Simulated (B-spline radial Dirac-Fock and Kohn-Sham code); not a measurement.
# How the levels of radium move as electrons are removed

Calculated with a radial atomic solver, using ΔSCF Dirac-Fock with Breit, self-energy and vacuum polarisation, finite nucleus, configuration average. Each ion is free and in its tabulated ground configuration. Correlation and solid-state effects are left out.

Reference: Ra¹¹⁺, [Xe] 4f14 5d9, with K 104086.6 eV, L3 15620.1 eV, M1 5003.2 eV, N2 1236.2 eV, N3 1056.6 eV, Kα1 (K-L3) 88466.5 eV, Kβ1 (K-M3) 100121.1 eV, Lℓ (L3-M1) 10616.9 eV. Shifts from it, in eV (a dash: the subshell is empty, belongs to an open shell averaged over j, or its hole state is left out as unreliable):

| ion | configuration | K | L3 | M1 | N2 | N3 | Kα1 | Kβ1 | Lℓ |
| --- | --- | --- | --- | --- | --- | --- | --- | --- | --- |
| Ra¹²⁺ | [Xe] 4f14 5d8 | +28.9 | +29.0 | +28.4 | +27.6 | +27.4 | -0.04 | +0.61 | +0.62 |
| Ra¹³⁺ | [Xe] 4f14 5d7 | +58.7 | +58.8 | +57.5 | +55.8 | +55.6 | -0.08 | +1.31 | +1.30 |
| Ra¹⁴⁺ | [Xe] 4f14 5d6 | +89.4 | +89.5 | +87.4 | +84.8 | +84.4 | -0.10 | +2.09 | +2.05 |
| Ra¹⁵⁺ | [Xe] 4f14 5d5 | +120.9 | +121.0 | +118.1 | +114.4 | +113.9 | -0.11 | +2.96 | +2.88 |
| Ra¹⁶⁺ | [Xe] 4f14 5d4 | +153.3 | +153.4 | +149.6 | +144.7 | +144.0 | -0.11 | +3.92 | +3.78 |

Over this range K (1s) moves by +153.3 eV and Kα1 by -0.1 eV: a line is a difference of two levels that shift in the same direction.
